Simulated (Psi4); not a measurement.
The Psi4 input:
```
memory 2 GB

molecule {
0 3
  O     0.00700000    0.37900000   -0.00000000
  H    -0.77590000   -0.17530000   -0.00000000
  H     0.76890000   -0.20370000    0.00000000
}

set basis cc-pvtz
set reference uhf
set freeze_core true
set mp2_type conv
set scf_type pk
set puream true
set d_convergence 1e-8

energy('ccsd(t)')
print_variables()
```

Question: What does this run give for the coupled-cluster correlation energy (without the perturbative part), nuclear repulsion energy, number of basis functions?

Answer: 
* **coupled-cluster correlation energy (without the perturbative part)**: -0.2280 Eh
* **nuclear repulsion energy**: 9.1693 Eh
* **number of basis functions**: 58

These values belong to the state on which the SCF converged, which isn't shown to be the lowest.
